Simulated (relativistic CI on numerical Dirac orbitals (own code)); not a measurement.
Calculated at this level of theory: Dirac-Coulomb-Breit CI, orbitals from a KLI potential per configuration, QED by a radiative potential, unscaled Slater integrals (own radial code, finite nucleus).

Configurations in the expansion (outside the closed core [Kr] 4d10): 4f¹⁴5s²5p², 4f¹⁴5s5p³, 4f¹⁴5s²5p5d, 4f¹⁴5p⁴, 4f¹⁴5s²5d², 4f¹⁴5s²5p5f, 4f¹⁴5s5p²5d, 4f¹⁴5s²5p5g, 4f¹⁴5s5p²5f, 4f¹⁴5s²5f², 4f¹⁴5p²5d², 4f¹²5s²5p⁴, 4f¹⁴5p³5d, 4f¹⁴5s²5d5f, 4f¹⁴5s5p²5g, 4f¹³5s²5p³, 4f¹⁴5s5p5d², 4f¹⁴5s²5p6s, 4f¹³5s5p⁴, 4f¹⁴5s²5g², 4f¹⁴5s²5d6s, 4f¹⁴5p²5f², 4f¹⁴5s²5p6p, 4f¹⁴5s²5d5g, 4f¹⁴5p³5f, 4f¹⁴5s5p5d5f, 4f¹³5s5p³5d, 4f¹⁴5p³6s, 4f¹⁴5s²5f6s, 4f¹³5s²5p5d², 4f¹⁴5s5p5d6s, 4f¹³5s²5p²5d, 4f¹⁴5s5p²6s, 4f¹⁴5s²5p6d, 4f¹⁴5p²5g², 4f¹⁴5s²6s². Levels of other configurations are missing.

At this charge energies of transitions that change n are usually good to better than 1 %, and those within a shell (Δn = 0) to a few per cent.

Outline of the computed level scheme of Rf XLI. Lowest level of each configuration: 4f¹⁴5s²5p² ³P0 at 0.000 eV; 4f¹⁴5s5p³ ³P°2 at 251.802 eV; 4f¹⁴5s²5p5d ³F°2 at 301.839 eV; 4f¹⁴5s5p²5d ³D1 at 396.131 eV; 4f¹⁴5s²5p5f ³G3 at 510.723 eV; 4f¹⁴5p⁴ ³P2 at 518.670 eV; 4f¹³5s²5p³ ³G5 at 525.143 eV.

Some strong electric-dipole decays among the lowest 45 levels: 4f¹⁴5s²5p5d ³D°1 → 4f¹⁴5s²5p² ³P0 (4.8e+12 s⁻¹); 4f¹⁴5s²5p5d ³P°0 → 4f¹⁴5s²5p² ³P1 (3.4e+12 s⁻¹); 4f¹⁴5s²5p5d ³F°3 → 4f¹⁴5s²5p² ¹D2 (3.1e+12 s⁻¹); 4f¹⁴5s²5p5d ³P°1 → 4f¹⁴5s²5p² ³P1 (3.0e+12 s⁻¹); 4f¹⁴5s²5p5d ³D°2 → 4f¹⁴5s²5p² ¹D2 (2.3e+12 s⁻¹); 4f¹⁴5s5p³ ¹D°2 → 4f¹⁴5s²5p² ¹D2 (2.3e+12 s⁻¹); 4f¹⁴5s5p³ ³S°1 → 4f¹⁴5s²5p² ¹D2 (1.8e+12 s⁻¹); 4f¹⁴5s²5p5d ³D°2 → 4f¹⁴5s²5p² ³P1 (1.8e+12 s⁻¹).

LS names give the leading component of a level, which can be under half, so a name can repeat, a term be missing and a line seem to break the LS rules.

The calculation behind this took 4.2 s on one thread (processor not recorded).
